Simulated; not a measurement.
Reactions of CH2BF3O2Te (`OB(O)[Te]C(F)(F)F`).

Program: an electronic-structure code. Geometries: PBE0-D4/def2-TZVP. ΔE: electronic, gas phase. CBS: MP2 limit from def2 TZ/QZ plus the TZ coupled-cluster correction, frozen cores. This one scheme is used for every species, atoms too. Open shells (•) are unrestricted, without spin–orbit coupling. Spin–orbit coupling would lower the free atoms: a little for B, C, F, O; strongly for Te. Elements past krypton have def2 core potentials. For Sb, Se, Sn, Te outer-core shells are correlated without core-valence functions, so the limit isn't a true one: a few kJ/mol of doubt a bond, and 10 to 20 or more in all where bonds break to atoms. Scalar relativity is left out up to krypton. One conformer a species, not always the lowest.

(1) Order these by ΔE at CCSD(T)/CBS, lowest first. (Best estimate.)
A. `OB(O)[Te]C(F)(F)F` → B• + C• + 3 F• + 2 H• + 2 O• + Te•
B. `OB(O)[Te]C(F)(F)F` + `C[SeH]` → `C[Se]B(O)O` + `FC(F)(F)[TeH]`
C. `OB(O)[Te]C(F)(F)F` + `[CH3][SbH2]` → `O[B](O)[SbH2]` + `C[Te]C(F)(F)F`
D. `OB(O)[Te]C(F)(F)F` + `CC` → `CC[Te]B(O)O` + `FC(F)F`
E. `OB(O)[Te]C(F)(F)F` + CH₄ → `C[Te]C(F)(F)F` + `OBO`
F. `OB(O)[Te]C(F)(F)F` + HCl → `OB(O)[TeH]` + `FC(F)(F)Cl`
G. `OB(O)[Te]C(F)(F)F` + `COC` → `COB(O)O` + `C[Te]C(F)(F)F`
H. `OB(O)[Te]C(F)(F)F` + `CC[O][SnH3]` → `CC[Te]B(O)O` + `FC(F)(F)[O][SnH3]`

Largest T1 diagnostic: 0.014, for `O[B](O)[SbH2]`.

Results:

(1) G (-135.1 kJ/mol), H (-104.3 kJ/mol), D (-21.7 kJ/mol), B (-5.9 kJ/mol), F (+31.1 kJ/mol), C (+60.9 kJ/mol), E (+76.8 kJ/mol), A (+4013.5 kJ/mol).

Wall-clock times of runs on species here (2 to 13 atoms): PBE0-D4/def2-TZVP relaxation (19 runs), 0.65 to 59 s each on 2 to 4 threads, plus one NVIDIA H100 GPU for 3 of the runs; PBE0-D4/def2-TZVP vibrational analysis (15 runs), 1.5 s to 3.3 min each on 2 to 4 threads. They ran on various AMD EPYC and Arm Neoverse processors (where recorded). Some hosts and some GPUs were shared with other jobs. The program was a development build.
